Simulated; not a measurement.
Numerical settings for the seaborgium ion Sg3+, [Rn] 5f14 6d3. Method: scalar-relativistic Kohn-Sham, r2SCAN, spin-polarised, spherical densities, finite nucleus; open shells are filled with parallel spins first (spin-orbit coupling, left out, can overturn this in heavy ions); meta-GGA in the generalised Kohn-Sham scheme; Fermi nuclear charge, rms radius 5.97 fm (estimated from 0.836 A^(1/3) + 0.57 fm); computed with a radial shooting solver on a logarithmic mesh with Libxc functionals. The defaults (mesh step 0.008 in ln r, mesh end at 40 bohr or more with all orbitals vanishing there, Anderson mixing 0.5 over 9 steps, residual threshold near 1e-9 with the energy settled to 1e-9 hartree or 1e-11 of itself, here a cap of 78 iterations) give E = -40457.644 hartree and 6d at -30.132 eV in 13 iterations. Run on one thread of a shared host, so times are rough (Arm Neoverse V1): 0.35 s of CPU time, 0.35 s wall, 13 iterations on 2259 mesh points. Changes against that run (0 stands for a change within the tolerance of the run):

setting                     iterations  converged  E (mhartree)  e(6d) (meV)  CPU (s)
mesh step in ln r 0.012             13        yes      -0.00186            0     0.25
mesh step in ln r 0.03              13        yes       +0.0903      -0.0309     0.11
mesh step in ln r 0.05              13        yes         +11.2        +1.78     0.08
mesh end (bohr) 8                   13        yes      +0.00801       +0.455     0.34
mesh end (bohr) 20                  13        yes             0            0     0.35
residual threshold 1e-13            31        yes             0       +0.006     0.54
residual threshold 0.01             11        yes             0       +0.146     0.32
mixing 0.05                         16        yes             0       -0.133     0.44
linear mixing, mixing 0.05          78         no         +1.41         -152      1.9
linear mixing, mixing 0.2           63        yes      +0.00336      +0.0105      1.4
mixing history 2                    16        yes      +0.00256      +0.0177     0.41
iteration cap 5                      5         no         +81.7        -73.4     0.16

Settings that end as converged yet miss the energy by more than 1 mhartree: mesh step in ln r 0.05 (+0.0112 hartree). A mesh that ends early acts as a hard wall.
